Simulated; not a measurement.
Molecule: GaCl, charge 0, multiplicity 3. 
Coordinates optimised at B3LYP-D3(BJ)/def2-TZVP:
SMILES: [Ga][Cl]
```xyz
2

Ga     0.0000     0.0000    -0.7780
Cl     0.0000     0.0000     1.4187
```
Charge 0, spin multiplicity 3.

Wanted: vertical singlet-triplet gap (E(singlet) - E(triplet); the singlet is one closed-shell determinant, which may describe it poorly; each state is the SCF solution reached for its spin), in eV. Conventions: valence correlation only, UHF/UKS for unpaired electrons, spin-orbit terms neglected. Frozen are the shells of the preceding noble gas and the d and f shells that filled before the atom's block. Non-relativistic. CBS marks a two-point X^-3 extrapolation of the correlation energy; Hartree-Fock from the larger set. The bracket is a focal-point correction in the basis named.

```
level                                                        program  vertical singlet-triplet gap (eV)
-----------------------------------------------------------  -------  ---------------------------------
HF/def2-QZVPPD                                               unnamed                              -2.60
PBE/def2-TZVPD                                               unnamed                         (withheld)
PBE0/def2-TZVPD                                              unnamed                              -3.43
BHLYP/def2-TZVPD                                             unnamed                              -3.54
CAM-B3LYP/def2-TZVPD                                         unnamed                              -3.65
MP2/def2-TZVPPD                                              unnamed                         (withheld)
RI-MP2/CBS(def2-TZVPPD,def2-QZVPPD)                          unnamed                              -3.26
CCSD/CBS(def2-TZVPPD,def2-QZVPPD)                            unnamed                              -3.34
RI-MP2/CBS(def2-TZVPPD,def2-QZVPPD)+[CCSD(T)-MP2]/def2-SVPD  unnamed                         (withheld)
CCSD(T)/CBS(def2-TZVPPD,def2-QZVPPD)                         unnamed                              -3.36
```

**Question.** Complete the blanks.

**Answer.** 
- PBE/def2-TZVPD, vertical singlet-triplet gap (eV): -3.55
- MP2/def2-TZVPPD, vertical singlet-triplet gap (eV): -3.23
- RI-MP2/CBS(def2-TZVPPD,def2-QZVPPD)+[CCSD(T)-MP2]/def2-SVPD, vertical singlet-triplet gap (eV): -3.41
